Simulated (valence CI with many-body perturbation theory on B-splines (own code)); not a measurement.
## Hyperfine factors and g values of Mc12+

Level of theory: configuration interaction combined with many-body perturbation theory (CI+MBPT): three valence electrons over a frozen Dirac-Fock core [Rn] 5f14, radial functions for each j: 7 s, 7 p, 8 d, 6 f, 4 g, 1 h, with the one-electron correlation potential Σ1, the two-electron term Σ2, the three-electron term Σ3, Breit, model QED; selected CI, second order for the rest, scaled by the run's own slope (own B-spline code, finite nucleus).

No measured levels were compared; by estimate terms of the open shell hold to 2 to 4 % of their energy, and close levels can change places. Excitations out of the core, of the other parity, are not computed and may begin above about 45.4 eV (a cautious bound); beyond it only levels of the ground parity were kept, without lifetimes. The start configuration was taken from a lighter ion of the sequence.

A/g_I is the dipole constant over the nuclear g factor μ/I (μ in nuclear magnetons, uniformly magnetised nucleus), B/Q the quadrupole constant per barn. Both hold the static response of the core; the bare values leave it out. Large factors of s and p1/2 electrons are usually good to 5 to 10 %; those of open d and f shells near neutrality can be off by tens of per cent, and small factors of p3/2, d and f electrons come from cancelling terms and can be off by a factor of two or in sign, in half-filled shells by more. B is blank for J = 1/2, where it vanishes, and for nearly pure S terms. Energies count from the lowest level.

Levels are named by their leading jj configuration (3d3/2^4 stands for four electrons in 3d with j = 3/2), which in mixed levels can hold well under half, so a name can repeat and another be missing. Letters in brackets count levels of one name in rising energy.

| Level | E (cm⁻¹) | g | A/g_I (MHz) | A/g_I bare | B/Q (MHz/b) | B/Q bare |
| --- | --- | --- | --- | --- | --- | --- |
| (6d3/2^3) J=3/2 | 0 | 0.701 | 6890 | 7030 | -5840 | -5300 |
| (6d3/2^2 6d5/2) J=5/2 [a] | 47089 | 1.057 | 1800 | 3910 | -3270 | -3180 |
| (6d3/2^2 6d5/2) J=3/2 | 53322 | 1.198 | -1040 | 2800 | -663 | -587 |
| (6d3/2^2 6d5/2) J=7/2 | 58282 | 1.057 | 1510 | 4180 | 1910 | 1110 |
| (6d3/2^2 6d5/2) J=1/2 | 58701 | 1.821 | -8710 | -3320 |  |  |
| (6d3/2^2 6d5/2) J=9/2 | 59317 | 1.050 | 1570 | 4480 | 5640 | 4050 |
| (6d3/2^2 6d5/2) J=5/2 [b] | 82643 | 1.287 | -2070 | 2340 | 9100 | 7340 |
| (6d3/2 6d5/2^2) J=7/2 [a] | 104580 | 1.112 | 1040 | 3000 | -1030 | -961 |
| (6d3/2 6d5/2^2) J=9/2 | 109690 | 1.142 | 372 | 3210 | 1400 | 689 |
| (6d3/2 6d5/2^2) J=3/2 [a] | 113990 | 1.139 | -400 | 3230 | -5550 | -4720 |
| (6d3/2 6d5/2^2) J=1/2 | 115700 | 1.514 | -3020 | -755 |  |  |
| (6d3/2 6d5/2^2) J=5/2 [a] | 119460 | 1.263 | -737 | 935 | 7030 | 6150 |
| (6d3/2 6d5/2^2) J=11/2 | 120460 | 1.090 | 1160 | 3710 | 11900 | 10300 |
| (6d3/2 6d5/2^2) J=5/2 [b] | 127270 | 1.107 | 1780 | 4960 | -2230 | -1960 |
| (6d3/2 6d5/2^2) J=7/2 [b] | 128920 | 1.099 | 795 | 3720 | 2690 | 2490 |
| (6d3/2 6d5/2^2) J=3/2 [b] | 148300 | 0.936 | 2880 | 6000 | 7070 | 6130 |
| (6d5/2^3) J=9/2 | 166560 | 1.160 | 555 | 2690 | 894 | 897 |
| (6d5/2^3) J=3/2 | 179980 | 1.089 | 986 | 2470 | 841 | 997 |
| (6d5/2^3) J=5/2 | 191820 | 1.169 | 504 | 2860 | 726 | 829 |
| (6d3/2^2 7s) J=3/2 | 215470 | 0.491 | -103000 | -93000 | 75.5 | 129 |
| (6d3/2^2 7s) J=5/2 | 222340 | 1.041 | 106000 | 100000 | 87.1 | 63.0 |
| (6d3/2^2 7s) J=1/2 | 242750 | 2.258 | 517000 | 482000 |  |  |
| (6d3/2 6d5/2 7s) J=7/2 [a] | 270230 | 1.223 | 71600 | 68500 | 2170 | 1350 |
| (6d3/2 6d5/2 7s) J=5/2 [a] | 275260 | 1.117 | -14900 | -11300 | 532 | -171 |
| (6d3/2 6d5/2 7s) J=3/2 [a] | 281470 | 1.577 | 90000 | 84900 | 4600 | 3650 |
| (6d3/2 6d5/2 7s) J=5/2 [b] | 285780 | 1.184 | 54700 | 52800 | -2000 | -1930 |
| (6d3/2 6d5/2 7s) J=9/2 | 285980 | 1.203 | 62100 | 60100 | 12000 | 9950 |
| (6d3/2 6d5/2 7s) J=3/2 [b] | 293030 | 1.073 | -18900 | -15600 | -4170 | -3840 |
| (6d3/2 6d5/2 7s) J=7/2 [b] | 293410 | 0.958 | -52100 | -45500 | 11900 | 10400 |
| (6d3/2 6d5/2 7s) J=1/2 | 298470 | 1.150 | -155000 | -143000 |  |  |
| (6d5/2^2 7s) J=9/2 | 332700 | 1.240 | 62500 | 59200 | 7200 | 6220 |
| (6d5/2^2 7s) J=5/2 | 342280 | 1.341 | 110000 | 103000 | -3760 | -3120 |
| (6d5/2^2 7s) J=7/2 | 344750 | 1.087 | -58000 | -51500 | 5800 | 4810 |
| (6d3/2^2 7p1/2) J=5/2 | 351570 | 0.746 | 47700 | 45500 | 179 | 132 |
| (6d5/2^2 7s) J=3/2 | 352060 | 1.123 | -105000 | -93700 | -3030 | -2750 |
| (6d3/2^2 7p1/2) J=3/2 | 363450 | 0.776 | -33900 | -29500 | 358 | 409 |
| (6d5/2^2 7s) J=1/2 | 372100 | 1.928 | 547000 | 505000 |  |  |
| (6d3/2 7s^2) J=3/2 | 459280 | 0.799 | 2450 | 5370 | 6860 | 6470 |
| (6d5/2 7s^2) J=5/2 | 517400 | 1.200 | 2570 | 3920 | 7140 | 5810 |

Time and hardware: the calculation behind this needed 1.8 min (wall time) on one thread of Intel Xeon at 2.3 GHz. The host was shared with other jobs, which can slow a run.
